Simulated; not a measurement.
Reactions of CH₅NSi (`C[Si]N`).

Program: an electronic-structure code. Geometries: PBE0-D4/def2-TZVP. ΔE: electronic, gas phase. CBS: MP2 limit from def2 TZ/QZ plus the TZ coupled-cluster correction, frozen cores. This one scheme is used for every species. Triplets are unrestricted, without spin–orbit coupling. For Br outer-core shells are correlated without core-valence functions, which leaves a few kJ/mol of doubt a bond. Scalar relativity is left out up to krypton. One conformer a species, not always the lowest.

Order these by ΔE at CCSD(T)/CBS, lowest first. (Estimate.)
A. `C[Si]N` + H₂S → `N[Si]S` + CH₄
B. `C[Si]N` + `CC(=N)BCl` → `C[Si]C` + `N=C(N)BCl`
C. `C[Si]N` + HBr → `N[Si]Br` + CH₄
D. `C[Si]N` + CH₃OH → `CO[Si]C` + NH₃
E. `C[Si]N` → `[CH2]` (triplet) + `N[SiH]`
F. `C[Si]N` + `BB(C)C` → `BB(C)CC` + `N[SiH]`
G. `C[Si]N` → `N=C[SiH3]`

C (-149.4 kJ/mol), A (-113.3 kJ/mol), D (-22.7 kJ/mol), F (+50.7 kJ/mol), B (+102.5 kJ/mol), G (+110.6 kJ/mol), E (+477.6 kJ/mol).

Largest T1 diagnostic: 0.015, for `N[SiH]`.

Wall times of runs on species here: PBE0-D4/def2-TZVP vibrational analysis (16 runs), 1.7 s to 3.1 min each. They ran on 2 to 4 threads of various AMD EPYC and Arm Neoverse processors (where recorded). Some shared hosts; development build.
